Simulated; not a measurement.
Initial-state core-level shifts of neutral dubnium when its valence configuration changes from [Rn] 5f14 6d3 7s2. Calculated with a radial shooting solver on a logarithmic mesh with Libxc functionals: scalar-relativistic Kohn-Sham, SCAN, spin-polarised, spherical densities, finite nucleus; open shells are filled with parallel spins first (spin-orbit coupling, left out, can overturn this in heavy ions); meta-GGA in the generalised Kohn-Sham scheme; Fermi nuclear charge, rms radius 5.96 fm (estimated from 0.836 A^(1/3) + 0.57 fm). Shifts are changes of the shell-averaged eigenvalues in eV (positive: less bound); the change of the density at the nucleus, which sets a Mossbauer isomer shift, is in e/bohr^3, on a base of 2.136e+07.

valence               2s      4f      5d      6p  density at nucleus
5f13 6d4 7s2      -6.922  -7.350  -6.317  -2.685                +387
5f14 6d5          +2.143  +2.116  +2.120  +2.135               -1202
5f14 6d3 7s1 7p1  -1.688  -1.695  -1.696  -1.629                -516
5f14 6d4 7s1      +1.177  +1.156  +1.163  +1.216                -618

Time and hardware: 5 timed runs behind this took 0.3 to 2.9 s of wall time each (median 0.33 s), on one thread (processor not recorded).
